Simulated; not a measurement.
The numbers below are computed, except where a source is named.
Species: the rutherfordium ion Rf2+. Configuration: [Xe] 4f14 5d10 5f14 6s1.75 6p6 7s2 6f0.25 (fractional occupations, a model configuration).

Level of theory: scalar-relativistic Kohn-Sham, PBE, spin-unpolarised, spherical densities, finite nucleus; Fermi nuclear charge, rms radius 5.95 fm (estimated from 0.836 A^(1/3) + 0.57 fm) (a radial shooting solver on a logarithmic mesh with Libxc functionals).

Energy parts (hartree):
| part | energy |
|---|---|
| total | -38459.3348 |
| kinetic | 48100.7937 |
| electron-nucleus | -99919.4232 |
| Hartree | 13951.1704 |
| exchange-correlation | -591.8757 |

Orbitals (lengths in bohr, moments of r in powers of bohr):
orbital  occ.  eigenvalue (hartree)       <r^4>
1s          2             -5794.160   9.865e-08
2s          2             -1139.262  0.00001262
2p          6             -897.9259  0.00001338
3s          2             -299.1300   0.0004447
3p          6             -233.9078   0.0005948
3d         10             -187.8259   0.0004697
4s          2             -82.09072    0.008481
4p          6             -60.90474     0.01274
4d         10             -43.33893     0.01556
4f         14             -26.04152     0.01512
5s          2             -20.03728      0.1325
5p          6             -13.16062      0.2310
5d         10              -7.02512      0.4309
5f         14              -1.43345       2.082
6s       1.75              -3.62299       2.964
6p          6              -1.99061       7.871
6f       0.25              -0.20135        2253
7s          2              -0.78774       106.9

The highest occupied level is 6f at -5.479 eV. The electron density at the nucleus is 1.951e+07 e/bohr^3 (large components only). Summed over all electrons, <r^2> = 69.35 bohr^2, which gives a Langevin (diamagnetic) susceptibility term of -54.9 x 10^-6 cm^3/mol. The density falls to 0.001 e/bohr^3 at r = 4.32 bohr.

The run behind this took 0.25 s of wall time on one thread (processor not recorded).
